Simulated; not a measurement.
Species: Pr V. Configuration: [Xe] 4f1.

Calculated with a radial shooting solver on a logarithmic mesh with Libxc functionals: scalar-relativistic Kohn-Sham, SCAN, spin-unpolarised, spherical densities, finite nucleus; meta-GGA in the generalised Kohn-Sham scheme; Fermi nuclear charge, rms radius 4.8919 fm.

Energy parts (eV):
total: -251315.35
kinetic: 266921.16
electron-nucleus: -606906.75
Hartree: 94524.36
exchange-correlation: -5854.12

Orbitals (lengths in bohr, moments of r in powers of bohr):
orbital,occ.,eigenvalue (eV),<r^4>,<r^2>,<1/r>
1s,2,-41929.57,1.648e-06,0.0007898,64.68
2s,2,-6809.220,0.0002698,0.01252,14.95
2p,6,-6093.889,0.0001985,0.01001,14.11
3s,2,-1519.947,0.01080,0.08444,5.446
3p,6,-1291.638,0.01132,0.08461,5.144
3d,10,-971.7118,0.009377,0.07223,4.871
4s,2,-346.5403,0.2714,0.4328,2.273
4p,6,-271.0723,0.3536,0.4872,2.101
4d,10,-162.8218,0.5731,0.5955,1.844
5s,2,-82.1629,7.558,2.298,0.9232
5p,6,-61.9611,12.18,2.896,0.8136
4f,1,-47.8179,2.595,1.083,1.361

The highest occupied level is 4f at -47.818 eV. The electron density at the nucleus is 4.334e+05 e/bohr^3 (large components only). For comparison, the ionisation energy in NIST's Atomic Spectra Database is 57.53 eV (semi-empirical). In exact Kohn-Sham theory the highest level is minus the ionisation energy, but local and semilocal functionals leave it too shallow, through self-interaction and a potential that decays too fast; potentials with the right tail come closer.

Beside tabulated values, note that spin-unpolarised runs miss the spin-polarisation part of the exchange energy of open shells.

Run time: the run behind this took 0.17 s on one thread (processor not recorded).
